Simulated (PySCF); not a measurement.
**Steps of a relaxation of Sm(HCOO)3**

Sm(HCOO)3 (singlet in the valence; each metal's 4f electrons, 5 of them, lie in its core potential, out of spins and levels; a saddle point, relaxed within its symmetry). PySCF 2.14.0, RKS B3LYP, Sm lcecp-1-SVP with ECP51, O def2-SVP, C def2-SVP, H def2-SVP; non-relativistic Hamiltonian with scalar-relativistic core potentials where named; density fitting; no spin-orbit coupling. Origin of the start: template. Columns: position (Å) and force (eV/Å). Energies are counted from the last step; some of the 6 steps are shown. Forces carry noise of the integration grid, about 0.01 to 0.03 eV/Å.

Run from Python with OMP_NUM_THREADS=4. Where DIIS fails, smearing, a level shift and second-order steps follow.
It took 50 s on 4 threads of Arm Neoverse V1 (shared host), from the converged density of the start.

```xyz
13
step 0  E = 0.257 eV
Sm    0.0000    0.0000    0.0000     0.00    0.00    0.00
O     2.2422    0.0000    1.1000    -0.55    0.00    0.11
O     2.2422    0.0000   -1.1000    -0.55    0.00   -0.11
C     2.8622    0.0000    0.0000    -0.61    0.00    0.00
H     3.9622    0.0000    0.0000     0.35    0.00    0.00
O    -1.1211    1.9418    1.1000     0.28   -0.49    0.10
O    -1.1211    1.9418   -1.1000     0.28   -0.49   -0.10
C    -1.4311    2.4787    0.0000     0.31   -0.53    0.00
H    -1.9811    3.4314    0.0000    -0.18    0.31    0.00
O    -1.1211   -1.9418    1.1000     0.28    0.49    0.10
O    -1.1211   -1.9418   -1.1000     0.28    0.49   -0.10
C    -1.4311   -2.4787    0.0000     0.31    0.53    0.00
H    -1.9811   -3.4314    0.0000    -0.18   -0.31    0.00
```

```xyz
13
step 2  E = 0.007 eV
Sm    0.0000    0.0000    0.0000     0.00    0.00    0.00
O     2.1378    0.0000    1.1020    -0.05    0.00    0.08
O     2.1378    0.0000   -1.1020    -0.05    0.00   -0.08
C     2.7578    0.0000    0.0000     0.27    0.00    0.00
H     3.8787    0.0000    0.0000    -0.31    0.00    0.00
O    -1.0689    1.8513    1.1020     0.02   -0.05    0.07
O    -1.0689    1.8513   -1.1020     0.02   -0.05   -0.07
C    -1.3789    2.3884    0.0000    -0.13    0.23    0.00
H    -1.9394    3.3590    0.0000     0.15   -0.27    0.00
O    -1.0689   -1.8514    1.1020     0.02    0.05    0.07
O    -1.0689   -1.8514   -1.1020     0.02    0.05   -0.07
C    -1.3789   -2.3884    0.0000    -0.13   -0.23    0.00
H    -1.9393   -3.3590    0.0000     0.15    0.27    0.00
```

```xyz
13
step 3  E = 0.000 eV
Sm    0.0000    0.0000    0.0000     0.00    0.00    0.00
O     2.1260    0.0000    1.1044     0.04    0.00   -0.05
O     2.1260    0.0000   -1.1044     0.04    0.00    0.05
C     2.7462    0.0000    0.0000     0.00    0.00    0.00
H     3.8593    0.0000    0.0000    -0.07    0.00    0.00
O    -1.0630    1.8412    1.1044    -0.02    0.03   -0.06
O    -1.0630    1.8412   -1.1044    -0.02    0.03    0.06
C    -1.3731    2.3783    0.0000     0.00    0.00    0.00
H    -1.9297    3.3422    0.0000     0.04   -0.06    0.00
O    -1.0630   -1.8412    1.1044    -0.02   -0.03   -0.06
O    -1.0630   -1.8412   -1.1044    -0.02   -0.03    0.06
C    -1.3731   -2.3783    0.0000     0.00    0.00    0.00
H    -1.9296   -3.3422    0.0000     0.04    0.06    0.00
```

**Question.** Where does the relaxation end?

**Answer.** It converges at step 5 in D3h:
```xyz
13
step 5  E = 0
Sm    0.0000    0.0000    0.0000
O     2.1274    0.0000    1.1038
O     2.1274    0.0000   -1.1038
C     2.7467    0.0000    0.0000
H     3.8576    0.0000    0.0000
O    -1.0637    1.8424    1.1038
O    -1.0637    1.8424   -1.1038
C    -1.3734    2.3787    0.0000
H    -1.9288    3.3407    0.0000
O    -1.0637   -1.8424    1.1038
O    -1.0637   -1.8424   -1.1038
C    -1.3734   -2.3788    0.0000
H    -1.9288   -3.3408    0.0000
```

**Question.** How did the contacts change?

**Answer.** 
```csv
contact,start (Å),end (Å)
Sm1–O2 (HCOO),2.497,2.397
Sm1–O6 (HCOO),2.497,2.397
Sm1–O10 (HCOO),2.497,2.397
```


An lcecp potential fixes the number of 4f electrons, so in runs with it no electron can move into or out of that shell.
